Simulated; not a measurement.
Basis sets compared for Al(CNMe)Et3 (C8H18AlN). Total charge 0; singlet. Geometry PBE0-D4/def2-SVP. The program on 6 threads of Arm Neoverse V2 on a shared host; times are rough, and most runs start from earlier orbitals.

Cartesian coordinates in Å:
```
Al 0.3695 -0.4656 0.6340
C -0.5330 0.6768 -0.9209
N -1.0278 1.2985 -1.7681
C -1.6281 2.0518 -2.7938
H -0.9448 2.1195 -3.6520
H -1.8516 3.0637 -2.4276
H -2.5619 1.5667 -3.1113
C -0.7455 0.1377 2.1744
C -2.2436 -0.1447 2.0678
H -0.5746 1.2157 2.3541
H -0.3405 -0.3611 3.0767
H -2.8139 0.1764 2.9578
H -2.6990 0.3693 1.2022
H -2.4473 -1.2201 1.9305
C 2.2339 0.2352 0.5230
C 2.4010 1.7349 0.7639
H 2.6756 -0.0440 -0.4520
H 2.8313 -0.3258 1.2682
H 3.4531 2.0698 0.7250
H 1.8535 2.3356 0.0154
H 2.0075 2.0363 1.7493
C 0.0380 -2.3023 -0.0709
C 0.6630 -2.6204 -1.4283
H -1.0506 -2.4961 -0.0999
H 0.4251 -3.0107 0.6873
H 0.4804 -3.6575 -1.7621
H 0.2735 -1.9619 -2.2255
H 1.7567 -2.4778 -1.4173
```

B3LYP takes the VWN-RPA correlation.

Binding counts from free atoms (Al doublet, C triplet, N quartet, H doublet) in the same basis, without a counterpoise term.

| level | functions | energy (Eh) | HOMO (eV) | LUMO (eV) | binding per atom (eV) | wall time |
| --- | --- | --- | --- | --- | --- | --- |
| HF/6-31G | 130 | -609.5876 | -8.99 | 3.31 | 2.87 | 0.95 s |
| PBE-D4/def2-SVP | 234 | -611.8630 | -4.86 | -1.73 | 4.15 | 2.5 s |
| B3LYP-D4/6-31G | 130 | -612.7887 | -5.72 | -0.80 | 3.97 | 2 s |
| PBE0-D4/def2-SVP | 234 | -611.9518 | -6.09 | -0.77 | 4.10 | 4.2 s |

(1) Estimate the rows for HF/def2-TZVP, PBE-D4/def2-TZVP, B3LYP-D4/def2-TZVP, PBE0-D4/def2-TZVP.

Results:

(1) 
```json
{"level": "HF/def2-TZVP", "functions": "424", "energy (Eh)": "-609.9113", "HOMO (eV)": "-9.12", "LUMO (eV)": "2.71", "binding per atom (eV)": "3.01", "wall time": "7.5 s"}
{"level": "PBE-D4/def2-TZVP", "functions": "424", "energy (Eh)": "-612.3546", "HOMO (eV)": "-4.96", "LUMO (eV)": "-1.84", "binding per atom (eV)": "4.11", "wall time": "4.9 s"}
{"level": "B3LYP-D4/def2-TZVP", "functions": "424", "energy (Eh)": "-613.0670", "HOMO (eV)": "-5.96", "LUMO (eV)": "-1.10", "binding per atom (eV)": "4.04", "wall time": "9 s"}
{"level": "PBE0-D4/def2-TZVP", "functions": "424", "energy (Eh)": "-612.4318", "HOMO (eV)": "-6.15", "LUMO (eV)": "-0.85", "binding per atom (eV)": "4.06", "wall time": "9.5 s"}
```
